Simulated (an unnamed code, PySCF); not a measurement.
Process, species as SMILES: CC/C=C\CC -> [CH3] (CH3) + [CH2]/C=C\CC (the C-C bond at the site shown breaks; other sites are not compared here)
Geometries: B3LYP-D3(BJ)/def2-TZVP minima from the unnamed code, one conformer each, not searched for the lowest. Frequencies are from the unnamed code or PySCF. Markedly spin-contaminated UHF reference, which strains HF, MP2 and, less, CCSD(T): [CH2]/C=C\CC.

Property: bond dissociation energy (enthalpy at 298 K, with B3LYP-D3(BJ) rigid-rotor harmonic-oscillator terms), in kcal/mol. Cores are frozen in the correlated levels unless marked. Open shells are spin-unrestricted. Spin-orbit coupling is left out. Non-relativistic unless marked X2C. Basis-set limits of correlation are two-point, X^-3; Hartree-Fock from the larger set.

```csv
level,program,bond dissociation energy (kcal/mol)
HF/6-31G*,unnamed code,43.2
```

Task: Estimate the value at CCSD(T)/CBS(cc-pVTZ,cc-pVQZ) as computed with the unnamed code.

Result: 74.8 kcal/mol, so HF/6-31G* differs from it by -31.6 kcal/mol.
